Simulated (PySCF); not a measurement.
These are B3LYP-D3(BJ)/def2-TZVP // B3LYP-D3(BJ)/def2-SVP (PySCF) values and carry that method's errors. Isolated molecules, 0 K electronic values unless said otherwise. One relaxed conformer stands for a flexible species; it need not be the lowest. B3LYP has the VWN-RPA correlation part, as in Gaussian. Excitations are Tamm–Dancoff values on a coarser integration grid. The basis has no diffuse functions, so Rydberg states are missing or too high.

Reference species (SMILES): `CC[C@](C(F)(F)F)([SiH3])C` (C–C–C–Si torsion 56°) (neutral, multiplicity 1).

```json
{
 "S1 oscillator strength": "0.007",
 "S1 excitation (TDA)": "8.06 eV",
 "brightest of the four lowest singlets (TDA)": "8.64 eV",
 "S1–T1 gap (TDA)": "0.60 eV"
}
```

Changed species: `C[C@H]([C@@H](C)C(F)(F)F)[SiH3]` (C–C–C–Si torsion 71°).

Question: Give the shifts of the S1 oscillator strength, S1 excitation (TDA), brightest of the four lowest singlets (TDA) and S1–T1 gap (TDA).

Answer: the S1 oscillator strength stays essentially unchanged; the S1 excitation (TDA) drops by 0.28 eV, to 7.78 eV; the brightest of the four lowest singlets (TDA) decreases by 0.09 eV, to 8.55 eV; the S1–T1 gap (TDA) decreases by 0.17 eV, to 0.43 eV.
